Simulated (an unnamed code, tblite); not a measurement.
Cost and result up the ladder for cis-[FeBr2(NCMe)4]+ (C₈H₁₂Br₂FeN₄⁺) (27 atoms). The state is a sextet with charge 1. Geometry: PBE-D4/def2-SVP.

```xyz
27

Fe   -0.312    0.695   -0.910
Br    0.647    0.786   -3.074
N    -0.906    0.291    1.206
C    -1.381    0.245    2.271
C    -1.993    0.213    3.586
H    -2.846    0.921    3.619
H    -1.256    0.504    4.360
H    -2.365   -0.806    3.813
Br   -2.039    2.314   -0.991
N     1.177   -0.896   -0.410
C     2.029   -1.692   -0.369
C     3.095   -2.676   -0.351
H     3.638   -2.658   -1.317
H     2.679   -3.691   -0.193
H     3.810   -2.453    0.466
N     1.112    2.065   -0.082
C     1.819    2.958    0.169
C     2.686    4.084    0.454
H     2.076    4.982    0.676
H     3.326    4.296   -0.426
H     3.335    3.864    1.326
N    -1.626   -0.920   -1.420
C    -2.407   -1.645   -1.893
C    -3.383   -2.525   -2.505
H    -3.095   -2.731   -3.556
H    -4.381   -2.042   -2.497
H    -3.442   -3.484   -1.953
```

The unnamed code on 8 threads of Intel Xeon 6975P-C on a shared host; xTB runs through tblite. Times are rough, summed over both states, and most runs start from the orbitals of an earlier one. No level here is sound enough to serve as a yardstick. The other state is a quartet at its own geometry.

The xTB rows come from tblite. Single mean-field runs in def2-TZVP are fitted with def2-universal-jkfit. The order of the spin states hangs on the level: the doublet lies 0.28 eV below the sextet at PBE-D4/def2-TZVP, but 0.46 eV above it at r2SCAN-D4/def2-TZVP. The name describes the sextet; other states may take another shape.

Run but left out: HF/STO-3G, HF/def2-SVP, MP2/def2-SVP (quartet: ⟨S²⟩ 4.71 to 4.73, where a pure state has 3.75).

xTB has no spin-polarisation term.

| level | functions | wall time | quartet − sextet (eV) | remarks |
| --- | --- | --- | --- | --- |
| GFN2-xTB | 87 | – | -1.13 | – |
| GFN1-xTB | 99 | – | -1.13 | – |
| PBE-D4/def2-TZVP (with forces) | 585 | 23 s | 0.29 | – |
| BLYP-D4/def2-TZVP | 585 | 24 s | 0.28 | – |
| r2SCAN-D4/def2-TZVP (with forces) | 585 | 52 s | 0.72 | spin-contaminated (⟨S²⟩ 3.88) (quartet) |
| PBE0-D4/def2-TZVP | 585 | 2 min | 0.78 | spin-contaminated (⟨S²⟩ 3.96) (quartet) |
